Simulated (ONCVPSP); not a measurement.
**Cm (Z = 96): one change to an ONCV potential, before and after**

* Element: Cm
* Generator: ONCVPSP 4.0.1
* Type: optimised norm-conserving Vanderbilt (ONCV)
* Functional: PBEsol
* Relativity: scalar-relativistic
* Frozen core: [Xe] 4f14 5d10
* Valence charge: 18
* Reference configuration: 5f7 6s2 6p6 6d1 7s1.5 7p0.5
* Partial waves: 6s+7s: rc 2.40 bohr, ncon 4, nbas 8, qcut 3.9 1/bohr, 2 projectors; 6p+7p: rc 2.85 bohr, ncon 4, nbas 9, qcut 5.2 1/bohr, 2 projectors; 6d: rc 2.90 bohr, ncon 3, nbas 6, qcut 3.8 1/bohr, 2 projectors, debl 0.6 Ha; 5f: rc 1.45 bohr, ncon 3, nbas 7, qcut 12.5 1/bohr, 3 projectors, debl 1.2 Ha
* Local potential: polynomial inside 1.45 bohr (lpopt 3, dvloc0 2 Ha)
* Core correction: none

All-electron outer shells of the reference configuration (PBEsol, scalar-relativistic, ld1.x):

```csv
shell,level (eV),outermost node (bohr),outermost maximum (bohr)
5p,-248.20,0.38,0.65
5d,-121.79,0.40,0.73
6s,-56.93,0.72,1.23
6p,-26.79,0.82,1.49
5f,-7.62,0.40,0.91
7s,-5.07,1.60,3.19
6d,-2.65,0.98,2.22
7p,-1.47,2.05,4.70
```

Change: p: qcut 4.6.

Cutoffs: the cutoffs (Ha) at which the residual kinetic energy of the hardest occupied pseudo-wave falls to 1 and 0.1 mHa per electron; they do not see the model core or the augmentation charge, which bear on the density cutoff. Errors are all-electron minus pseudo energies relative to the spin-unpolarised reference configuration.

Task: Predict the effect on cutoff, ghosts and configuration errors.

Result: The potential gets neither clearly harder nor softer (56 Ha and 63 Ha → 56 Ha and 63 Ha); the errors of the 4 common tests hardly move; neither file shows a bound ghost.

| quantity | base | changed |
| --- | --- | --- |
| cutoff, loose | 56 Ha | 56 Ha |
| cutoff, tight | 63 Ha | 63 Ha |
| loose cutoff by channel | s 6.2 Ha, p 6.0 Ha, d 5.3 Ha, f 56 Ha | s 6.2 Ha, p 6.1 Ha, d 5.3 Ha, f 56 Ha |
| bound ghosts | none | none |
| GHOST(+) flags under 300 eV | s at 64.1 eV | s at 64.1 eV |
| error for 5f7 6s2 6p6 6d1 7s2 7p0, meV [ΔE -1.77 eV] | +0.8 | +0.9 |
| error for 5f7 6s2 6p6 6d1 7s1 7p0, meV [ΔE 5.41 eV] | -3.5 | -3.5 |
| error for 5f7 6s2 6p6 6d1 7s0 7p0, meV [ΔE 18.22 eV] | -12 | -12 |
| error for 5f7 6s2 6p6 6d2 7s0 7p0, meV [ΔE 7.55 eV] | -19 | -19 |
| s: phases at 2.43 bohr within 0.05 rad from the reference energy up to (Ha; the scan ends near 5) | 1.9 | 1.9 |
| p: phases at 2.89 bohr within 0.05 rad from the reference energy up to (Ha; the scan ends near 5) | 2.8 | 2.7 |
| d: phases at 2.94 bohr within 0.05 rad from the reference energy up to (Ha; the scan ends near 5) | 4.2 | 4.2 |
| f: phases at 1.47 bohr within 0.05 rad from the reference energy up to (Ha; the scan ends near 5) | to the end of the scan | to the end of the scan |

Time and hardware: of two timed runs behind this, the shorter took 9.3 s of wall time and the longer 9.5 s, on one thread (processor not recorded).
